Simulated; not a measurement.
Values are calculated unless marked as measured or tabulated.
Species: F2.75+. Configuration: [He] 2s2 2p(up 2, down 0.25) (fractional occupations, a model configuration).

Level of theory: scalar-relativistic Kohn-Sham, r2SCAN, spin-polarised, spherical densities, finite nucleus; meta-GGA in the generalised Kohn-Sham scheme; Fermi nuclear charge, rms radius 2.8976 fm (a radial shooting solver on a logarithmic mesh with Libxc functionals).

Energy parts (eV):
| part | energy |
|---|---|
| total | -2615.942 |
| kinetic | 2616.287 |
| electron-nucleus | -5890.047 |
| Hartree | 893.928 |
| exchange-correlation | -236.109 |

Orbitals (lengths in bohr, moments of r in powers of bohr; r(max) is where P^2 peaks):
| orbital | occ. | eigenvalue (eV) | r(max) |
|---|---|---|---|
| 1s up | 1 | -740.4466 | 0.1144 |
| 1s down | 1 | -737.9411 | 0.1143 |
| 2s up | 1 | -89.2027 | 0.7178 |
| 2s down | 1 | -83.1272 | 0.7294 |
| 2p up | 2 | -69.3749 | 0.6292 |
| 2p down | 0.25 | -62.6520 | 0.6497 |

The highest occupied level is 2p down at -62.652 eV. Summed over all electrons, <r^2> = 3.904 bohr^2, which gives a Langevin (diamagnetic) susceptibility term of -3.09 x 10^-6 cm^3/mol.

The run behind this took 0.1 s of wall time on one thread (processor not recorded).
